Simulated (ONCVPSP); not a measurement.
**Cutoff test, thorium (Th), ONCV**

Th, optimised norm-conserving Vanderbilt (ONCV), made with ONCVPSP 4.0.1 (Wu-Cohen, scalar-relativistic). Core [Xe] 4f14 5d10, reference 6s2 6p6 6d2 7s2. Waves: 6s+7s: rc 2.65 bohr, ncon 4, nbas 7, qcut 4.2 1/bohr, 2 projectors; 6p: rc 2.95 bohr, ncon 4, nbas 8, qcut 5.8 1/bohr, 2 projectors, debl 2.3 Ha; 6d: rc 2.70 bohr, ncon 4, nbas 8, qcut 4.2 1/bohr, 2 projectors, debl 2.2 Ha; f scattering state at 0.24 Ha: rc 2.35 bohr, ncon 3, nbas 6, qcut 5.5 1/bohr, 2 projectors, debl 2.1 Ha. Local part: polynomial inside 2.35 bohr (lpopt 5, dvloc0 -1 Ha). Core correction: Teter function, fcfact 5.75, rcfact 1.1.

In the f channel the program set the typed energies aside and used -0.140, 1.960 Ha.

Problem. For each optimised wave give the share of its norm inside rc, the residual kinetic energy above qcut (Ha) and the cutoffs (Ha) for errors of 10, 1, 0.1 and 0.01 mHa per electron.

Solution.

```
         wave  norm inside rc  residual KE  10 mHa  1 mHa  0.1 mHa     0.01 mHa
           6s           0.976      2.3e-05     3.8    6.4      7.9         13.2
           7s           0.122      7.3e-05     2.6    6.6      8.9         20.0
           6p           0.942      8.4e-09     3.4    7.5     10.2         12.1
p projector 2           0.166      7.6e-08     4.2    9.7     12.2         13.9
           6d           0.425      1.3e-05     3.2    4.2      5.5          9.8
d projector 2           0.197      1.7e-04     5.0    6.2     14.0         37.1
f projector 1           0.855      1.7e-03    13.2   18.6     43.0         96.7
f projector 2           0.257      2.4e-02    17.7   38.2     64.4  not reached
```

The occupied waves need 7.5 Ha and 10 Ha for 1 and 0.1 mHa. The cutoffs count occupied waves only; projector 2 of the f channel, the hardest unoccupied one, needs 38 Ha at the loose tolerance. Note: no bound ghost flagged; GHOST(+) flagged for s at 60.5 eV.

Cost: the ONCVPSP run behind this took 4.9 s of wall time on one thread (processor not recorded).
